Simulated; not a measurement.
Reactions of `C[N](C)[Hf]([F])([N](C)C)[N](C)C`.

Gas-phase electronic energies from the program, PBE0-D4/def2-TZVP geometries. CCSD(T)/CBS is the MP2 limit (def2-TZVPP, def2-QZVPP) plus CCSD(T) − MP2 in def2-TZVPP, frozen cores. DFT in def2-TZVPP. B3LYP here is the variant with VWN-RPA as its local correlation; programs differ in this. Elements past krypton have def2 core potentials. For Br, Hf, I, Se outer-core shells are correlated without core-valence functions, which leaves a few kJ/mol of doubt a bond. Scalar relativity is left out up to krypton. One conformer a species, not always the lowest.

```csv
reaction,B3LYP-D4 (eV),ωB97X-V (eV)
`C[N](C)[Hf]([F])([N](C)C)[N](C)C` + `FC1=N[SiH]1Cl` → `C[N](C)[Hf]([Cl])([N](C)C)[N](C)C` + `FC1=N[SiH]1F`,-0.40,-0.39
`C[N](C)[Hf]([F])([N](C)C)[N](C)C` + `OBCBr` → `C[N](C)[Hf]([Br])([N](C)C)[N](C)C` + `OBCF`,0.44,0.40
`C[N](C)[Hf]([F])([N](C)C)[N](C)C` + `BrI` → `C[N](C)[Hf]([I])([N](C)C)[N](C)C` + `FBr`,2.14,2.07
`C[N](C)[Hf]([F])([N](C)C)[N](C)C` + `CO[SiH](O)[SiH3]` → `C[N](C)[Hf]([OH])([N](C)C)[N](C)C` + `CO[SiH](F)[SiH3]`,0.18,0.19
`C[N](C)[Hf]([F])([N](C)C)[N](C)C` + `OC#C[SeH]` → `C[N](C)[Hf]([F])([SeH])[N](C)C` + `CN(C)C#CO`,-0.44,-0.44
```

Give the CCSD(T)/CBS values in the same order. (An estimate is asked.)

The calculation gave: -0.48, 0.40, 2.07, 0.14, -0.42 eV.

Largest T1 diagnostic: 0.014, for `FC1=N[SiH]1F`.

Wall-clock times of runs on species here: CCSD(T)/def2-TZVPP single point (16 runs), 1.4 s to 5.9 min each. They ran on 2 to 11 threads of various AMD EPYC, Arm Neoverse and Intel Xeon processors (where recorded), plus one NVIDIA H100 GPU for 6 of the runs. Some shared hosts and GPUs; development build.
